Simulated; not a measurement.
U, configuration [Rn] 5f3 6d1 7s2.

All-electron calculation, Dirac Kohn-Sham, LB94 model potential, spin-unpolarised, spherical densities, finite nucleus; open shells fill j = l - 1/2 first; Fermi nuclear charge, rms radius 5.8571 fm. Program: a radial shooting solver on a logarithmic mesh with Libxc functionals.

Energy parts (eV):
kinetic: 936362.66
electron-nucleus: -1972869.76
Hartree: 285869.46
(The LB94 potential has no energy functional, so no total or exchange-correlation energy is given.)

Orbitals (lengths in bohr, moments of r in powers of bohr; r(90%) holds 90 % of the orbital's charge):
orbital	occ.	eigenvalue (eV)	<1/r>	<r^2>	<r>	r(90%)
1s1/2	2	-115998.7	122.5	0.0002614	0.01364	0.0253
2s1/2	2	-21689.14	31.00	0.003848	0.05646	0.0893
2p1/2	2	-20953.50	31.04	0.002644	0.04565	0.0773
2p3/2	4	-17099.11	22.83	0.003808	0.05589	0.0909
3s1/2	2	-5485.113	11.28	0.02489	0.1470	0.217
3p1/2	2	-5141.540	11.21	0.02232	0.1380	0.209
3p3/2	4	-4254.402	9.044	0.02841	0.1563	0.234
3d3/2	4	-3696.444	8.951	0.02132	0.1348	0.210
3d5/2	6	-3516.188	8.513	0.02295	0.1402	0.217
4s1/2	2	-1400.788	4.821	0.1159	0.3203	0.459
4p1/2	2	-1244.787	4.724	0.1154	0.3183	0.461
4p3/2	4	-1014.975	3.974	0.1430	0.3549	0.512
4d3/2	4	-762.1987	3.801	0.1423	0.3515	0.520
4d5/2	6	-719.8212	3.647	0.1511	0.3625	0.536
4f5/2	6	-388.0700	3.390	0.1445	0.3512	0.544
4f7/2	8	-376.9489	3.332	0.1488	0.3566	0.552
5s1/2	2	-314.5427	2.157	0.4959	0.6657	0.941
5p1/2	2	-253.6395	2.049	0.5383	0.6920	0.986
5p3/2	4	-198.2583	1.761	0.6703	0.7728	1.10
5d3/2	4	-108.4453	1.539	0.8511	0.8657	1.26
5d5/2	6	-100.2730	1.480	0.9077	0.8941	1.30
5f5/2	3	-8.1787	0.9434	2.530	1.426	2.32
5f7/2	0	-7.2966	0.9167	2.712	1.472	2.40
6s1/2	2	-52.0745	0.9146	2.395	1.464	2.08
6p1/2	2	-34.2449	0.8094	3.012	1.636	2.36
6p3/2	4	-24.9859	0.6878	3.979	1.880	2.72
6d3/2	1	-6.0639	0.4387	10.22	2.943	4.58
6d5/2	0	-5.4871	0.4133	11.53	3.121	4.88
7s1/2	2	-7.2798	0.3262	17.05	3.885	5.68

The highest occupied level is 6d3/2 at -6.064 eV. The configuration is held as typed, so some empty levels lie below it. Summed over all electrons, <r^2> = 97.27 bohr^2, which gives a Langevin (diamagnetic) susceptibility term of -77 x 10^-6 cm^3/mol. The electron density at the nucleus is 6.142e+06 e/bohr^3.

Cost: the run behind this took 6.7 s on one thread (processor not recorded).
